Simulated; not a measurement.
Values are calculated unless marked as measured or tabulated.
Correlation energies from several functionals, in hartree. Species: Lu2+ [Xe] 4f14 6s1; Eu+ [Xe] 4f7 6s1; Ra [Rn] 7s2; Ca [Ar] 4s2. Code: a radial shooting solver on a logarithmic mesh with Libxc functionals. Model: non-relativistic Kohn-Sham, r2SCAN, spin-polarised, spherical densities, point nucleus; meta-GGA in the generalised Kohn-Sham scheme. Every spin shell is full or empty, so the densities are truly spherical. Functionals are evaluated on that one density, not self-consistently.

\begin{tabular}{lrrrr}
functional & Lu2+ & Eu+ & Ra & Ca \\ \hline
PW92 & -7.1398 & -6.1349 & -9.1811 & -1.5758 \\
VWN5 & -7.1699 & -6.1613 & -9.2170 & -1.5828 \\
Wigner & -3.7150 & -3.2306 & -4.7324 & -1.0187 \\
PBE & -4.1421 & -3.5006 & -5.4283 & -0.77471 \\
LYP & -3.7339 & -3.2177 & -4.7539 & -0.83116 \\
AM05 & -6.7108 & -5.7470 & -8.6609 & -1.4323 \\
OP (B88) & -3.6535 & -3.1340 & -4.6591 & -0.79599 \\
TPSS & -4.1401 & -3.5003 & -5.4267 & -0.78014 \\
B95 & -5.1483 & -4.3193 & -6.7565 & -0.91184 \\
Tao-Mo & -4.0445 & -3.4045 & -5.3088 & -0.71769 \\
\end{tabular}

Time and hardware: 4 timed runs behind this took 0.22 to 0.43 s of wall time each, on one thread (processor not recorded).
